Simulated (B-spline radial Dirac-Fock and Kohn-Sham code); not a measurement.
# Levels of muonic ²⁰⁵Rn

Nucleus: ²⁰⁵Rn, Fermi distribution (skin thickness 2.3 fm), rms radius 5.5569 fm (measured, Angeli and Marinova 2013).

Input file task.json (cfg lists n, l and occupation; rrms is the nuclear radius in fm):

```json
{"items": [{
  "Z": 86,
  "q": 0,
  "cfg": [[1, 0, 2], [2, 0, 2], [2, 1, 6], [3, 0, 2], [3, 1, 6], [3, 2, 10], [4, 0, 2], [4, 1, 6], [4, 2, 10], [4, 3, 14], [5, 0, 2], [5, 1, 6], [5, 2, 10], [6, 0, 2], [6, 1, 6]],
  "A": 205,
  "rrms": 5.5569,
  "do": "muonic",
  "nuclei": [[205, 204.991723, 5.5569, "measured", "fermi"]]
}]}
```

Command: `python xray2_run.py task.json out`

Calculated with an atomic code on a B-spline grid, using the Dirac equation of a negative muon with reduced mass in the field of a spherical finite nucleus, with the Uehling potential to all orders; nuclear polarisation, deformation, hyperfine structure, self-energy, higher-order vacuum polarisation, relativistic recoil and electron screening are left out.

| level | binding (keV) | point nucleus, no QED (keV) | vacuum polarisation (keV) | ⟨r⟩ (fm) |
| --- | --- | --- | --- | --- |
| 1s1/2 | 11310 | 23380 | 71.250 | 8.0 |
| 2s1/2 | 3903 | 6018 | 21.143 | 23.5 |
| 2p1/2 | 5271 | 6018 | 35.696 | 14.7 |
| 2p3/2 | 5064 | 5333 | 32.910 | 15.5 |
| 3s1/2 | 1924 | 2595 | 8.325 | 47.9 |
| 3p1/2 | 2346 | 2595 | 11.989 | 36.6 |
| 3p3/2 | 2294 | 2391 | 11.412 | 37.4 |
| 3d3/2 | 2397 | 2391 | 11.986 | 29.6 |
| 3d5/2 | 2345 | 2336 | 11.183 | 30.6 |

Task: By how much does the finite nuclear size lower the 1s binding energy?

Result: By 12140 keV, 51.93 % of the point-nucleus value (point value plus vacuum polarisation less the binding energy). The 1s orbit has ⟨r⟩ = 8.0 fm.
